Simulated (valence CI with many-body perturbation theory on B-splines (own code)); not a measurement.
## Th⁶⁷⁺: calculated level list

Calculated by valence CI with perturbative core correlation (CI+MBPT): five valence electrons over a frozen Dirac-Fock core [Ar], a basis of 7 s, 7 p, 8 d, 6 f, 4 g, 1 h functions for each j, with the one-electron correlation potential Σ1, the two-electron term Σ2, the three-electron term Σ3, Breit, model QED; selected CI, second order for the rest (own B-spline code, finite nucleus).

No measured spectrum was set against this ion. As an estimate, large intervals hold to a few tenths of a per cent, small ones and those within an open d or f shell to about a per cent. The list stops below the first excitations out of the core. Only levels of the ground parity were solved; by the run's estimate the other parity begins above the list, which can be wrong where configurations are misplaced.

Levels 1 to 10 of 10, with energies above the lowest level, (3d3/2^4 3d5/2) J=5/2. "Leading %" is the weight of the configuration and term that name the level; weights of strongly mixed levels are sums over their largest components and can fall short. In the jj column 3d3/2^4 stands for four electrons in 3d with j = 3/2.

| No. | Configuration | Term | J | E (cm⁻¹) | Leading % | g | Second component | Leading jj |
| --- | --- | --- | --- | --- | --- | --- | --- | --- |
| 1 | 3d⁵ | ²D | 5/2 | 0 | 28 | 1.220 | 22 % 3d⁵ ⁴P | 3d3/2^4 3d5/2 (99 %) |
| 2 | 3d⁵ | ⁶S | 5/2 | 1319800 | 29 | 1.307 | 24 % 3d⁵ ⁴P | 3d3/2^3 3d5/2^2 (99 %) |
| 3 | 3d⁵ | ⁴G | 7/2 | 1429900 | 30 | 1.155 | 27 % 3d⁵ ²F | 3d3/2^3 3d5/2^2 (100 %) |
| 4 | 3d⁵ | ²H | 11/2 | 1433500 | 47 | 1.081 | 28 % 3d⁵ ⁴G | 3d3/2^3 3d5/2^2 (100 %) |
| 5 | 3d⁵ | ⁴D | 3/2 | 1457300 | 37 | 1.104 | 26 % 3d⁵ ⁴P | 3d3/2^3 3d5/2^2 (100 %) |
| 6 | 3d⁵ | ²G | 9/2 | 1502000 | 37 | 1.118 | 23 % 3d⁵ ⁴F | 3d3/2^3 3d5/2^2 (99 %) |
| 7 | 3d⁵ | ²D | 5/2 | 1549300 | 41 | 1.114 | 22 % 3d⁵ ²F | 3d3/2^3 3d5/2^2 (99 %) |
| 8 | 3d⁵ | ²F | 7/2 | 1590600 | 39 | 1.053 | 37 % 3d⁵ ²G | 3d3/2^3 3d5/2^2 (100 %) |
| 9 | 3d⁵ | ²S | 1/2 | 1607800 | 37 | 1.705 | 33 % 3d⁵ ⁴P | 3d3/2^3 3d5/2^2 (98 %) |
| 10 | 3d⁵ | ²D | 3/2 | 1797700 | 67 | 0.803 | 15 % 3d⁵ ⁴F | 3d3/2^3 3d5/2^2 (98 %) |

The ionisation energy to 3d⁴ ³P0 of the next ion comes out as 7814.8 eV (NIST: 7810 ± 40 eV (theoretical)). All 10 levels together are meant to be complete up to 2630300 cm⁻¹.

Time and hardware: the calculation behind this took 95 s (wall time) on one thread of Arm Neoverse V1. The host was shared with other jobs.
